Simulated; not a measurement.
Reactions of CH₆NOSbSi, SMILES `C=[N][SbH][SiH2]O`.

Program: an electronic-structure code. Geometries: PBE0-D4/def2-TZVP. ΔE: electronic, gas phase. CBS: MP2 limit from def2 TZ/QZ plus the TZ coupled-cluster correction, frozen cores. This one scheme is used for every species, atoms too. No spin–orbit coupling; open shells (•) take unrestricted orbitals. Spin–orbit coupling would lower the free atoms: a little for C, O, Si. def2 core potentials past Kr. Bonds to Ge, Sb are less sure, by a few kJ/mol each and by 10 to 20 or more in all where they break to atoms, as the def2 sets lack core-valence functions. Scalar relativity is left out up to krypton. One conformer a species, not always the lowest.

Order these by ΔE at CCSD(T)/CBS, lowest first. (Estimate.)
A. `C=[N][SbH][SiH2]O` + `N[Si](O)(Cl)Cl` → `O[SiH2]N[Si](O)(Cl)Cl` + `C=[N][SbH2]`
B. `C=[N][SbH][SiH2]O` + `CO[SiH2]S` → `CO[SiH2]S[SiH2]O` + `C=[N][SbH2]`
C. `C=[N][SbH][SiH2]O` + H₂ → `C=[N][SbH2]` + `O[SiH3]`
D. `C=[N][SbH][SiH2]O` → `C=[N][SbH2]` + `O[SiH]`
E. `C=[N][SbH][SiH2]O` + `[OH][GeH3]` → `O[SiH2][O][GeH3]` + `C=[N][SbH2]`
F. `C=[N][SbH][SiH2]O` → C• + 6 H• + N• + O• + Sb• + Si•
G. `C=[N][SbH][SiH2]O` → `C=[N][SbH][OH]` + `[SiH2]`

E (-108.2 kJ/mol), B (-68.3 kJ/mol), A (-57.2 kJ/mol), C (+4.9 kJ/mol), D (+206.1 kJ/mol), G (+317.8 kJ/mol), F (+3654.5 kJ/mol).

Largest T1 diagnostic: 0.016, for `O[SiH]`.

Wall times of runs on species here: PBE0-D4/def2-TZVP vibrational analysis (9 runs), 0.15 s to 1.9 min each. They ran on 2 to 4 threads of various AMD EPYC, Arm Neoverse and Intel Xeon processors (where recorded), plus one NVIDIA H100 GPU for one of the runs. Some shared hosts and GPUs; development build.
